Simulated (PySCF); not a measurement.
Start geometry of `O=C1CC[C@@H]1[SiH3]` from a GFN2-xTB structure with every atom displaced at random (by about 0.01 Å) (Å):
```
atom  x, y, z in Å
O1     0.5872    1.6884    1.4849
C2     0.5958    0.7642    0.7409
C3     1.6301    0.2145   -0.2099
C4     0.7746   -1.0006   -0.4313
C5    -0.3671   -0.3329    0.3979
Si6   -1.8673    0.3382   -0.5760
H7     2.6271    0.0207    0.2588
H8     1.8193    0.8476   -1.0845
H9     0.4839   -1.1979   -1.4473
H10    1.1260   -1.9188    0.0301
H11   -0.7276   -0.8887    1.2828
H12   -2.6575    1.1839    0.3075
H13   -2.6536   -0.8184   -1.0462
H14   -1.3780    1.0847   -1.7204
```

Problem. What comes out of this run: PBE0-D3(BJ)/def2-SVP geometry optimisation, gas phase (PySCF 2.14.0)?

Solution. 
```
atom  x, y, z in Å
O1     0.736    1.901    1.722
C2     0.741    0.998    0.939
C3     1.767    0.462   -0.054
C4     0.841   -0.754   -0.287
C5    -0.261   -0.097    0.593
Si6   -1.797    0.523   -0.325
H7     2.763    0.269    0.374
H8     1.890    1.125   -0.925
H9     0.570   -0.945   -1.335
H10    1.231   -1.687    0.142
H11   -0.598   -0.670    1.474
H12   -2.639    1.370    0.568
H13   -2.593   -0.647   -0.806
H14   -1.360    1.324   -1.510
```

The energy falls by 3.0 kcal/mol over 4 energy and gradient evaluations, the largest force component goes from 0.0367 to 2.5e-04 Eh/bohr, and the atoms move by 0.040 Å rms after alignment. Among the bonds, C3–C4 and Si6–H14 change most and about equally (+0.044 Å). Bonds longer at the end by more than 0.005 Å: 10 of 14; shorter: 3. Among the angles that change most is C5–C4–H9, from 112.5° to 116.0°. Rotational constants go from 4269, 2394, 1749 to 4254, 2331, 1710 MHz. The orientation of the end geometry is arbitrary; only internal coordinates are fixed.

The run used 128 basis functions and 28 SCF cycles in all.

Not checked by PBE0-D3(BJ)/def2-SVP frequencies.

The PBE0-D3(BJ)/def2-SVP geometry optimisation behind this (14 atoms in its input) took 38 s on one thread of Arm Neoverse N1, with a peak memory of 0.51 GiB. The host was shared with other jobs.
